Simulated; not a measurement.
A set of 12 reactions (group exchange), with CCSD(T)/CBS values in kJ/mol:

```tsv
reaction	ΔE
`FCCC[SiH3]` + `C[SiH2]O[SiH3]` → `[SiH3]O[SiH2][SiH3]` + `CCCCF`	45.9
`C[SiH2]C[SiH2]O` + `C=C(F)F` → `C[SiH2]C=C(F)F` + `C[SiH2]O`	-5.3
`C/C=C\BN` + `FI` → `NBF` + `C/C=C/I`	-238.5
`C=C[Se][SiH2]C` + `BC(C)=O` → `B[Se][SiH2]C` + `C=CC(C)=O`	-131.1
`C=CCB(Cl)Cl` + `CC#CC(F)(F)F` → `FC(F)(F)B(Cl)Cl` + `C=CCC#CC`	24.9
`C#CC[SiH2]F` + `COC[SeH]` → `F[SiH2]OC[SeH]` + `C#CCC`	-144.9
`O=C[SiH2][SiH3]` + `CNCN` → `CN[SiH2]C=O` + `NC[SiH3]`	-78.2
`FBF` + `FB(F)C1CO1` → `FB(F)B(F)F` + `C1CO1`	40.8
`C=C[Se][SiH2]C` + `C=CCCC` → `C=CC[Se]C=C` + `CC[SiH2]C`	67.2
`F[SiH](F)[NH][GeH3]` + `CBF` → `FB[CH2][GeH3]` + `N[SiH](F)F`	11.3
`[F][Ge][F]` + `CN(C)C=O` → `C[N](C)[Ge][F]` + `O=CF`	95.1
`FC#[C][GeH2][SiH3]` + `CNCO` → `C[NH][GeH2][SiH3]` + `OCC#CF`	19.6
```

Computed with an electronic-structure code on PBE0-D4/def2-TZVP structures; ΔE is electronic, products minus reactants. CBS: MP2 limit from def2 TZ/QZ plus the TZ coupled-cluster correction, frozen cores. This one scheme is used for every species. Double bonds are as drawn, so ΔE can hold a change between cis and trans. DFT in def2-TZVPP. B3LYP here is the variant with VWN-RPA as its local correlation; programs differ in this. Elements past krypton have def2 core potentials. For Ge, I, Se outer-core shells are correlated without core-valence functions, which leaves a few kJ/mol of doubt a bond. Scalar relativity is left out up to krypton. One conformer a species, not always the lowest. Close contacts that the SMILES don't draw, and that count in the energies: O···B 1.75 Å in `BC(C)=O`.

Q: Give the mean, mean absolute and largest difference (level minus CCSD(T)/CBS, kJ/mol) for: PBE-D4, ωB97X-V, ωB97M-V, r2SCAN, PBE0, B3LYP, HF/def2-TZVPP, SCS-MP2/def2-TZVPP, CCSD/def2-TZVPP, CCSD(T)/def2-TZVPP, HF/def2-QZVPP, SCS-MP2/def2-QZVPP, HF/CBS(def2), CCSD/CBS(def2). (Best estimate.)

A: the program gave:
| level | mean | mean absolute | largest |
| --- | --- | --- | --- |
| PBE-D4 | 4.0 | 9.6 | 22.8 |
| ωB97X-V | 2.3 | 4.1 | 8.5 |
| ωB97M-V | 2.4 | 3.6 | 9.6 |
| r2SCAN | 2.6 | 3.9 | 10.4 |
| PBE0 | 2.6 | 5.6 | 16.2 |
| B3LYP | 1.8 | 4.9 | 11.4 |
| HF/def2-TZVPP | -2.1 | 9.3 | -27.3 |
| SCS-MP2/def2-TZVPP | -1.2 | 4.4 | -16.4 |
| CCSD/def2-TZVPP | -1.0 | 2.3 | -11.9 |
| CCSD(T)/def2-TZVPP | -0.5 | 3.0 | -10.3 |
| HF/def2-QZVPP | -1.4 | 9.1 | -26.6 |
| SCS-MP2/def2-QZVPP | -0.7 | 3.6 | -9.4 |
| HF/CBS(def2) | -1.3 | 9.1 | -26.6 |
| CCSD/CBS(def2) | -0.5 | 1.5 | -4.1 |

The largest T1 diagnostic in the set is 0.017, for `BC(C)=O` (customary mark 0.02).

CCSD(T)/CBS is a level of theory with its own doubt, and the functionals carry their triple-zeta basis error, so these figures describe this set and don't rank the functionals.

Wall times of runs on species here (2 to 15 atoms): PBE-D4/def2-TZVPP single point (47 runs), 0.45 to 17 s each on 2 to 4 threads, plus one NVIDIA H100 GPU for 3 of the runs; wB97X-V/def2-TZVPP single point (47 runs), 1.1 to 27 s each on 2 to 4 threads, plus one NVIDIA H100 GPU for 3 of the runs; wB97M-V/def2-TZVPP single point (47 runs), 1.6 to 35 s each on 2 to 4 threads, plus one NVIDIA H100 GPU for 3 of the runs; CCSD(T)/def2-QZVPP single point (9 runs), 6 s to 2.8 min each on 2 to 4 threads, plus one NVIDIA H100 GPU for 4 of the runs; PBE0-D4/def2-TZVP relaxation (47 runs), 3 s to 3.1 min each on 2 to 4 threads, plus one NVIDIA H100 GPU for 4 of the runs; PBE0-D4/def2-TZVP vibrational analysis (34 runs), 3.8 s to 9.3 min each on 2 to 4 threads. They ran on various AMD EPYC, Arm Neoverse and Intel Xeon processors (where recorded). Some hosts and some GPUs were shared, and the program was a development build.
